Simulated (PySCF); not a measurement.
Constitutional and geometric isomers with formula H4B2Si. Gas-phase values, no solvent. One relaxed conformer stands for each flexible species; it need not be the lowest. Strings in code marks are SMILES.

Calculation: PySCF with PBE-D3(BJ)/def2-TZVP // B3LYP-D3(BJ)/def2-TZVP. All candidates: neutral, multiplicity 1. Delta-SCF ions had no search for a lower state. Excitations are Tamm–Dancoff values on a coarser integration grid. The basis has no diffuse functions, so Rydberg states are missing or too high.

```
Quantity                                   Value
--------------------------------------  --------
HOMO                                    -5.57 eV
S1 excitation (TDA)                      2.23 eV
vertical ionisation energy (Delta-SCF)   8.36 eV
```

Problem. Name which member has these values.
A) `[H]/B=[SiH]\B`
B) `BB=[SiH2]`
C) `B1B[SiH2]1`

Solution. B, `BB=[SiH2]`. The others give `B1B[SiH2]1`: -6.14 eV, 4.25 eV, 9.12 eV; `[H]/B=[SiH]\B`: -5.55 eV, 1.78 eV, 8.38 eV
